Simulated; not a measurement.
Reactions of CH2BBrFN (`C=NB(F)Br`).

Isolated molecules relaxed with PBE0-D4/def2-TZVP; ΔE leaves out vibrations. CBS: MP2 limit from def2 TZ/QZ plus the TZ coupled-cluster correction, frozen cores. This one scheme is used for every species. Double bonds are as drawn, so ΔE can hold a change between cis and trans. Functionals use def2-TZVPP. def2 core potentials past Kr. For Br, Ge, Mg, Sn outer-core shells are correlated without core-valence functions, which leaves a few kJ/mol of doubt a bond. Scalar relativity is left out up to krypton. One conformer a species, not always the lowest.

```csv
reaction,PBE0-D4 (eV),r2SCAN-D4 (eV),CCSD/CBS(def2) (eV)
`C=NB(F)Br` + `CC=O` → `C=NBF` + `O=CCBr`,1.40,1.42,1.38
`C=NB(F)Br` + `N=C(N)F` → `NB(F)Br` + `C=NC(=N)F`,-0.23,-0.23,-0.34
`C=NB(F)Br` + `BC[SiH2]O` → `O[SiH2]B(F)Br` + `BCN=C`,1.76,1.82,1.78
`C=NB(F)Br` + `C[CH2][GeH2][CH3]` → `CCB(F)Br` + `C=[N][GeH2][CH3]`,0.49,0.47,0.42
`C=NB(F)Br` + `[SiH3][GeH3]` → `FB([SiH3])Br` + `C=[N][GeH3]`,1.27,1.26,1.16
`C=NB(F)Br` + `[SiH3]C1BO1` → `C=NB(F)[SiH3]` + `BrC1BO1`,1.27,1.32,1.40
`C=NB(F)Br` + `[CH3][SnH2][Cl]` → `FB(Cl)Br` + `C=[N][SnH2][CH3]`,1.12,1.11,1.08
`C=NB(F)Br` + `OC[SiH2]F` → `OCB(F)Br` + `C=N[SiH2]F`,0.08,0.07,0.00
`C=NB(F)Br` + `[NH2][Mg][OH]` → `C=NB(O)F` + `[NH2][Mg][Br]`,-1.50,-1.47,-1.49
`C=NB(F)Br` + `FC/C=C/Br` → `FB(Br)Br` + `C=N/C=C/CF`,-0.21,-0.23,-0.20
```

Give the CCSD(T)/CBS values in the same order. (An estimate is asked.)

The program gave: 1.37, -0.35, 1.76, 0.42, 1.14, 1.38, 1.03, 0.00, -1.44, -0.22 eV.

Largest T1 diagnostic: 0.016, for `[SiH3]C1BO1`.

Wall-clock times of runs on species here (4 to 14 atoms): PBE0-D4/def2-TZVPP single point (31 runs), 0.6 to 4.5 s each; r2SCAN-D4/def2-TZVPP single point (31 runs), 1 to 8 s each; CCSD(T)/def2-TZVPP single point (31 runs), 6 s to 4.8 min each; PBE0-D4/def2-TZVP vibrational analysis (26 runs), 14 s to 2.5 min each. They ran on 2 to 4 threads of various AMD EPYC, Arm Neoverse and Intel Xeon processors (where recorded). Some hosts were shared, and the program was a development build.
